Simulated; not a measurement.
C3H8AlN, SMILES C=[CH][Al]([CH3])[NH2]. Atoms are numbered in the order given.

```xyz
13

Al     0.1750     0.1142     0.3967
C      1.5638    -0.2052     1.7403
H      1.5229    -1.2438     2.1138
H      1.4853     0.4639     2.6129
H      2.5714    -0.0704     1.3085
C      0.0554    -0.9196    -1.2589
C     -0.8940    -0.7372    -2.1933
H      0.7913    -1.7095    -1.4758
H     -0.9462    -1.3285    -3.1175
H     -1.6813     0.0207    -2.0864
N     -1.0404     1.3869     0.6630
H     -1.0818     1.9851     1.4829
H     -1.7954     1.6316     0.0291
```
Charge 0, spin multiplicity 1.

Geometry optimised at B3LYP-D3(BJ)/def2-SVP. The structure was generated by enumeration; whether it is a known compound was not checked. One conformer was computed; it need not be the lowest.

Two levels are set side by side: PBE-D3(BJ)/def2-SVP and B3LYP-D3(BJ)/def2-SVP. Each level has its own optimised geometry; the coordinates shown are those of the second. Differences are taken from unrounded values.

| quantity | B3LYP-D3(BJ) | PBE-D3(BJ) | PBE-D3(BJ) minus B3LYP-D3(BJ) |
|---|---|---|---|
| mean bond length (Å) | 1.307 | 1.314 | 0.008 |
| bond Al1–C2 (Å) | 1.959 | 1.965 | 0.007 |
| bond Al1–C6 (Å) | 1.955 | 1.964 | 0.009 |
| bond Al1–N11 (Å) | 1.780 | 1.790 | 0.010 |
| bond C6–C7 (Å) | 1.344 | 1.352 | 0.008 |
| bond C2–H3 (Å) | 1.104 | 1.111 | 0.007 |
| bond C2–H4 (Å) | 1.102 | 1.109 | 0.007 |
| bond C2–H5 (Å) | 1.104 | 1.111 | 0.007 |
| bond C6–H8 (Å) | 1.101 | 1.109 | 0.008 |
| bond C7–H9 (Å) | 1.098 | 1.107 | 0.008 |
| bond C7–H10 (Å) | 1.098 | 1.106 | 0.008 |
| bond N11–H12 (Å) | 1.016 | 1.023 | 0.007 |
| bond N11–H13 (Å) | 1.016 | 1.023 | 0.007 |

Exact exchange shortens and stiffens bonds; PBE has none. Differences between two approximate levels are no errors against the true value.
